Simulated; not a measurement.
Program: an electronic-structure code.

The input (input.yaml):

```yaml
crystal:
  periodic: [false, false, false]
  atoms:
    - { symbol: Ge, position_ang: [0.360047, -0.067797, 0.059033] }
    - { symbol: O, position_ang: [0.663823, -0.072207, 1.816905] }
    - { symbol: H, position_ang: [-0.159245, -0.213674, 2.321098] }
    - { symbol: H, position_ang: [1.748438, 0.085466, -0.591868] }
    - { symbol: F, position_ang: [-0.591563, 1.362466, -0.327309] }
    - { symbol: H, position_ang: [-0.509599, -1.269554, -0.39466] }
basis:
  gaussian: { orbitals: def2-SVP }
hamiltonian:
  xc: pbe
  dispersion: d4
neb:
  order_check: false
  images: 7
  f_tol: 0.03
  max_iterations: 8
  final_atoms:
    - { symbol: Ge, position_ang: [0.01689973, 0.06866307, -0.83202823] }
    - { symbol: O, position_ang: [1.01369475, 0.16514029, 1.22641789] }
    - { symbol: H, position_ang: [0.49835855, -0.45893735, 1.77439381] }
    - { symbol: H, position_ang: [1.91327315, -0.2135302, 1.17775684] }
    - { symbol: F, position_ang: [-1.08199843, 1.39539799, -0.35042414] }
    - { symbol: H, position_ang: [-0.84832676, -1.1320338, -0.11291716] }
  initial_path: idpp
  relax_end_points: true
```

Command:

```bash
$ dft run input.yaml --threads 1 --pin off --max-ram 2048MiB --backend cpu --events-out ev --progress --plain --runs-dir out
```

Q: What happens when this is run?

A: The program refused the input.

```
Error: invalid value for `basis.gaussian`: such a run doesn't read neb.relax_end_points; remove what it names
```

Run time: the PBE-D4/def2-SVP path search behind this (6 atoms in its input) lasted 0.02 s of wall time on one thread of Arm Neoverse V1. The host was shared, and the program was a development build.
